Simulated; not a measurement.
Reactions of `C[S][Ge][S]C`.

Calculated with an electronic-structure code (gas phase, PBE0-D4/def2-TZVP geometries, no zero-point term in ΔE). CBS: MP2 limit from def2 TZ/QZ plus the TZ coupled-cluster correction, frozen cores. This one scheme is used for every species. For Ge, Ti outer-core shells are correlated without core-valence functions, which leaves a few kJ/mol of doubt a bond. Scalar relativity is left out up to krypton. Each species was taken in one conformer, which may not be the lowest.

**Question.** Order these by ΔE at CCSD(T)/CBS, lowest first. (An estimate is asked.)
A. `C[S][Ge][S]C` + `O[Si]Cl` → `C[S][Ge][OH]` + `CS[Si]Cl`
B. `C[S][Ge][S]C` + `CS[SiH](Cl)Cl` → `C[S][GeH]` + `CS[Si](Cl)(Cl)SC`
C. `C[S][Ge][S]C` + `[OH][Ti]([SH])([Cl])[Cl]` → `C[O][Ti]([SH])([Cl])[Cl]` + `C[S][Ge][SH]`
D. `C[S][Ge][S]C` + `O[SiH3]` → `CO[SiH3]` + `C[S][Ge][SH]`

**Answer.** C (+0.23 eV), B (+0.35 eV), D (+0.50 eV), A (+0.67 eV).

Largest T1 diagnostic: 0.026, for `[OH][Ti]([SH])([Cl])[Cl]`, so its coupled-cluster energy is less sure.

Wall times of runs on species here: PBE0-D4/def2-TZVP vibrational analysis (9 runs), 22 s to 8.4 min each. They ran on 2 to 4 threads of AMD EPYC 7R13 or Arm Neoverse V2 (where recorded), plus one NVIDIA H100 GPU for 2 of the runs. Some shared hosts and GPUs; development build.
